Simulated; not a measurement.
Results of a calculation; reference values are marked as such.
Neutral dubnium inside a hard spherical wall (all orbitals vanish at R), configuration held at [Rn] 5f14 6d3 7s2 and not refilled when levels cross. Code: a radial shooting solver on a logarithmic mesh with Libxc functionals. Model: scalar-relativistic Kohn-Sham, LDA (Slater exchange, VWN5 correlation), spin-unpolarised, spherical densities, finite nucleus; Fermi nuclear charge, rms radius 5.96 fm (estimated from 0.836 A^(1/3) + 0.57 fm). Eigenvalues in eV, with the zero of energy where the potential of the charges vanishes at infinity; a dash marks a level that is unbound or too diffuse for the functional's potential to be trusted. A positive occupied level is held by the wall or, in an anion where self-interaction has pushed it up, behind a barrier. The pressure on the wall is -dE/dV.

R (bohr)  E (hartree)  kinetic (hartree)    e(6p)    e(5f)   e(7s)   e(6d)  e(7p, empty)  e(7d, empty)  pressure (GPa)
free      -39429.6143          49606.013  -37.124  -23.553  -6.558  -3.131        -1.279             -               0
20        -39429.6143          49606.013  -37.124  -23.553  -6.558  -3.131        -1.279         0.823        < 0.0001
8         -39429.6087          49606.060  -36.804  -23.224  -6.320  -2.852        -0.546         5.277           0.238
7         -39429.5962          49606.149  -36.371  -22.775  -5.971  -2.469         0.240         7.633            1.01
4         -39428.9048          49609.415  -29.108  -14.922   3.553   5.286        17.006        39.165             139
3         -39426.4839          49619.759  -18.557   -3.059  26.769  19.726        52.622        90.409            1360
2.5       -39421.8438          49639.084   -4.611   11.666  62.608  39.758        102.00        153.92            5740

Cost: 7 timed runs behind this took 0.17 to 0.21 s of wall time each (median 0.19 s), on one thread (processor not recorded).
